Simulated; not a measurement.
Isolated molecules relaxed with PBE0-D4/def2-TZVP; ΔE leaves out vibrations. CCSD(T)/CBS is the MP2 limit (def2-TZVPP, def2-QZVPP) plus CCSD(T) − MP2 in def2-TZVPP, frozen cores. Double bonds are as drawn, so ΔE can hold a change between cis and trans. DFT in def2-TZVPP. B3LYP here is the variant with VWN-RPA as its local correlation; programs differ in this. For Ga outer-core shells are correlated without core-valence functions, which leaves a few kJ/mol of doubt a bond. Scalar relativity is left out up to krypton. Each species was taken in one conformer, which may not be the lowest.

Reaction (formal exchange of groups at a Ga–F bond): `C[O][Ga]([NH2])[F]` + `C#C/C=C/C` → `C[O][Ga]([CH3])[NH2]` + `C#C/C=C/F`

| level | ΔE (kJ/mol) | difference from CCSD(T)/CBS |
| --- | --- | --- |
| PBE-D4 | 120.5 | -12.7 |
| PBE0-D4 | 126.7 | -6.5 |
| B3LYP-D4 | 129.0 | -4.2 |
| ωB97X-V | 131.5 | -1.7 |
| PBE | 121.5 | -11.7 |
| r2SCAN | 129.5 | -3.7 |
| PBE0 | 127.7 | -5.5 |
| B3LYP | 130.6 | -2.6 |
| HF/def2-TZVPP | 149.2 | 16.0 |
| MP2/def2-TZVPP | 144.6 | 11.4 |
| SCS-MP2/def2-TZVPP | 145.0 | 11.8 |
| CCSD/def2-TZVPP | 138.4 | 5.2 |
| CCSD(T)/def2-TZVPP | 136.6 | 3.4 |
| HF/def2-QZVPP | 151.1 | 17.9 |
| SCS-MP2/def2-QZVPP | 144.6 | 11.4 |
| CCSD/CBS(def2) | 135.1 | 1.9 |
| CCSD(T)/CBS | 133.2 | 0 |

Largest T1 diagnostic among the species: 0.013.

From PBE to PBE0 (25 % exact exchange), in def2-TZVPP and without D4, ΔE moves by +6.2 kJ/mol. In def2-TZVPP, CCSD(T) changes the Hartree–Fock value by −12.7 kJ/mol (the triples alone add −1.9 kJ/mol) and MP2 changes it by −4.7 kJ/mol.

CCSD(T)/CBS has its own doubt, a few kJ/mol and more with outer-core shells, so smaller differences from it don't rank the levels.

Wall times of runs on species here (8 to 13 atoms): PBE0-D4/def2-TZVPP single point (4 runs), 1.2 to 4 s each on 2 threads, plus one NVIDIA H100 GPU for one of the runs; PBE0-D4/def2-TZVP vibrational analysis (3 runs), 74 s to 3.2 min each on 2 threads, plus one NVIDIA H100 GPU for one of the runs. They ran on various AMD EPYC and Arm Neoverse processors. The hosts and some GPUs were shared with other jobs. The program was a development build.
